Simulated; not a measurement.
Problem. Numerical settings for neutral astatine, [Hg] 6p5. All-electron calculation, scalar-relativistic Kohn-Sham, BLYP, spin-polarised, spherical densities, finite nucleus; open shells are filled with parallel spins first (spin-orbit coupling, left out, can overturn this in heavy ions); Fermi nuclear charge, rms radius 5.5391 fm. Program: a radial shooting solver on a logarithmic mesh with Libxc functionals. The defaults (mesh step 0.008 in ln r, mesh end at 40 bohr or more with all orbitals vanishing there, Anderson mixing 0.5 over 9 steps, residual threshold near 1e-9 with the energy settled to 1e-9 hartree or 1e-11 of itself, here a cap of 67 iterations) give E = -22861.058 hartree and 6p at -6.246 eV in 15 iterations. Run on one thread of a shared host, so times are rough (Arm Neoverse N1): 0.39 s of CPU time, 0.39 s wall, 15 iterations on 2440 mesh points. One setting is changed at a time: mesh step in ln r 0.12; mesh step in ln r 0.012; mesh step in ln r 0.003; mesh end (bohr) 2; mesh end (bohr) 8; residual threshold 0.001; residual threshold 1e-16; mixing 0.2; linear mixing, mixing 0.05; linear mixing, mixing 0.2; mixing history 20; iteration cap 3. Which runs fail to converge, and which converge to a wrong energy?

Solution. Not converged within the cap: mesh step in ln r 0.12; mesh end (bohr) 2; residual threshold 1e-16; linear mixing, mixing 0.05; linear mixing, mixing 0.2; iteration cap 3. Settings that end as converged yet miss the energy by more than 1 mhartree: mesh end (bohr) 8 (+0.00241 hartree).
